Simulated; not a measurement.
Sm2+, 60 electrons, occupied as [Kr] 4d10 4f6 5s2 5p5.75 6p0.25 (fractional occupations, a model configuration). Method: scalar-relativistic Kohn-Sham, LDA (Slater exchange, VWN5 correlation), spin-polarised, spherical densities, point nucleus; open shells are filled with parallel spins first (spin-orbit coupling, left out, can overturn this in heavy ions); computed with a radial shooting solver on a logarithmic mesh with Libxc functionals.

Unscreened Slater integrals over Kohn-Sham orbitals (hartree). They are taken over the spin-up orbitals. Empty in this configuration: 5d.

F0(6p,6p): 0.21057
F2(6p,6p): 0.11557
F0(6p,4f): 0.27634
F2(6p,4f): 0.040635
G2(6p,4f): 0.011438
G4(6p,4f): 0.010321
F0(6p,5p): 0.26462
F2(6p,5p): 0.066699
G0(6p,5p): 0.013404
G2(6p,5p): 0.018152
F0(6p,5s): 0.26879
G1(6p,5s): 0.021997
F0(6p,5d): 0.24968
F2(6p,5d): 0.095868
G1(6p,5d): 0.055397
G3(6p,5d): 0.043330
F0(4f,4f): 0.97294
F2(4f,4f): 0.44850
F4(4f,4f): 0.27869
F6(4f,4f): 0.19974
F0(4f,5p): 0.65267
F2(4f,5p): 0.23642
G2(4f,5p): 0.13580
G4(4f,5p): 0.10231
F0(4f,5s): 0.73139
G3(4f,5s): 0.15284
F0(4f,5d): 0.46776
F2(4f,5d): 0.12345
F4(4f,5d): 0.062294
G1(4f,5d): 0.069271
G3(4f,5d): 0.052450
G5(4f,5d): 0.039087
F0(5p,5p): 0.55354
F2(5p,5p): 0.29785
F0(5p,5s): 0.59271
G1(5p,5s): 0.39551
F0(5p,5d): 0.43115
F2(5p,5d): 0.20316
G1(5p,5d): 0.23385
G3(5p,5d): 0.14383
F0(5s,5s): 0.64408
F0(5s,5d): 0.44689
G2(5s,5d): 0.14368
F0(5d,5d): 0.36801
F2(5d,5d): 0.19090
F4(5d,5d): 0.12553

Derived for the open shells (J is the average intra-shell exchange parameter used in DFT+U). 4f: F4/F2 = 0.621, F6/F2 = 0.445, J = (286 F2 + 195 F4 + 250 F6)/6435 = 0.03614 hartree. 5p: J = F2/5 = 0.05957 hartree. 6p: J = F2/5 = 0.02311 hartree.

Cost: the run behind this took 0.25 s on one thread (processor not recorded).
